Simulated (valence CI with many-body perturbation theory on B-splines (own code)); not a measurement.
Values are calculated unless marked as measured or tabulated.
# Ladder of approximations for At⁴⁵⁺

Method: configuration interaction combined with many-body perturbation theory (CI+MBPT): four valence electrons over a frozen Dirac-Fock core [Kr], radial functions for each j: 9 s, 9 p, 10 d, 8 f, 5 g, 3 h, 1 i, with the one-electron correlation potential Σ1, the two-electron term Σ2, the three-electron term Σ3, Breit, model QED; selected CI, second order for the rest (own B-spline code, finite nucleus).

No measured spectrum was set against this ion. As an estimate, large intervals hold to a few tenths of a per cent, small ones and those within an open d or f shell to about a per cent. The list stops below the first excitations out of the core. Only levels of the ground parity were solved; by the run's estimate the other parity begins above the list, which can be wrong where configurations are misplaced.

Each rung adds one term. CI alone is the Dirac-Coulomb CI over the frozen core; QED comes last and gives the full result, which names the levels. Energies are above (4d3/2^4) J=0 on the same rung, in eV.

Levels are named by their leading jj configuration (3d3/2^4 stands for four electrons in 3d with j = 3/2), which in mixed levels can hold well under half, so a name can repeat and another be missing. Letters in brackets count levels of one name in rising energy.

| Level | CI alone |
| --- | --- |
| (4d3/2^3 4d5/2) J=1 | 34.22 |
| (4d3/2^3 4d5/2) J=4 | 41.01 |
| (4d3/2^3 4d5/2) J=2 | 41.92 |
| (4d3/2^3 4d5/2) J=3 | 43.62 |
| (4d3/2^2 4d5/2^2) J=0 [a] | 72.73 |
| (4d3/2^2 4d5/2^2) J=2 [a] | 72.98 |
| (4d3/2^2 4d5/2^2) J=4 [a] | 74.94 |
| (4d3/2^2 4d5/2^2) J=3 [a] | 75.50 |
| (4d3/2^2 4d5/2^2) J=5 | 78.15 |
| (4d3/2^2 4d5/2^2) J=6 | 80.18 |
| (4d3/2^2 4d5/2^2) J=1 | 79.65 |
| (4d3/2^2 4d5/2^2) J=3 [b] | 81.52 |
| (4d3/2^2 4d5/2^2) J=4 [b] | 82.33 |
| (4d3/2^2 4d5/2^2) J=2 [b] | 82.62 |
| (4d3/2^2 4d5/2^2) J=2 [c] | 88.18 |
| (4d3/2^2 4d5/2^2) J=4 [c] | 91.07 |

(1) What do these energies become with core correlation, Breit and QED?

(2) How does the ionisation energy move along the ladder, and which term matters most?

Results:

(1) (4d3/2^3 4d5/2) J=1 33.92 (-0.305); (4d3/2^3 4d5/2) J=4 39.97 (-1.039); (4d3/2^3 4d5/2) J=2 41.16 (-0.767); (4d3/2^3 4d5/2) J=3 42.65 (-0.974); (4d3/2^2 4d5/2^2) J=0 [a] 72.06 (-0.676); (4d3/2^2 4d5/2^2) J=2 [a] 72.15 (-0.827); (4d3/2^2 4d5/2^2) J=4 [a] 73.75 (-1.190); (4d3/2^2 4d5/2^2) J=3 [a] 74.33 (-1.162); (4d3/2^2 4d5/2^2) J=5 76.51 (-1.643); (4d3/2^2 4d5/2^2) J=6 78.24 (-1.945); (4d3/2^2 4d5/2^2) J=1 78.51 (-1.138); (4d3/2^2 4d5/2^2) J=3 [b] 80.01 (-1.510); (4d3/2^2 4d5/2^2) J=4 [b] 80.59 (-1.742); (4d3/2^2 4d5/2^2) J=2 [b] 81.20 (-1.423); (4d3/2^2 4d5/2^2) J=2 [c] 87.09 (-1.087); (4d3/2^2 4d5/2^2) J=4 [c] 89.33 (-1.737).

(2) CI alone 2371.0, + Σ1 2373.9, + Σ2 2376.5, + Σ3 2376.5, + Breit 2374.6, + QED 2374.8 eV. The largest step is Σ1, 2.9 eV. NIST lists 2373 ± 4 eV (theoretical).

Time and hardware: the run behind this took 1.9 min on one thread of Arm Neoverse V2. The host was shared with other jobs.
